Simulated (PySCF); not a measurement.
Al₂ (SMILES [Al][Al]), triplet, geometry from GFN2-xTB (such geometries of metal compounds can be far from the true shape).

Here is a job for PySCF.
```python
from pyscf import gto, scf, mcscf
import numpy

mol = gto.M(
    atom='''
Al   -0.00000000   -0.00000000   -1.25283009
Al    0.00000000    0.00000000    1.25283009
''',
    basis='sto-3g',
    spin=2,
    verbose=4,
)

mf = scf.ROHF(mol)
mf.kernel()
mc = mcscf.CASSCF(mf, 7, 8)
mc.fix_spin_(ss=2.0)
mc.kernel()
occ = numpy.linalg.eigvalsh(mc.fcisolver.make_rdm1(mc.ci, mc.ncas, mc.nelecas))[::-1]
ss = mc.fcisolver.spin_square(mc.ci, mc.ncas, mc.nelecas)[0]
print('natural occupations', occ.round(4), ' <S^2>', round(ss, 4))
```

### Question
What does this run give for the number of basis functions, nuclear repulsion energy, SCF-reference Mulliken (on the basis functions themselves) charges in atom order, SCF-reference dipole moment, natural occupations of the active orbitals?

### Answer

| Item | Result |
|---|---|
| number of basis functions | 18 |
| nuclear repulsion energy | 35.6916 Eh |
| SCF-reference Mulliken (on the basis functions themselves) charges in atom order | Al1 0.00, Al2 0.00 |
| SCF-reference dipole moment | 0.00 D |
| natural occupations of the active orbitals | 2.00, 1.98, 1.91, 1.05, 0.96, 0.08, 0.01 |

These values belong to the state on which the SCF converged, which isn't shown to be the lowest.
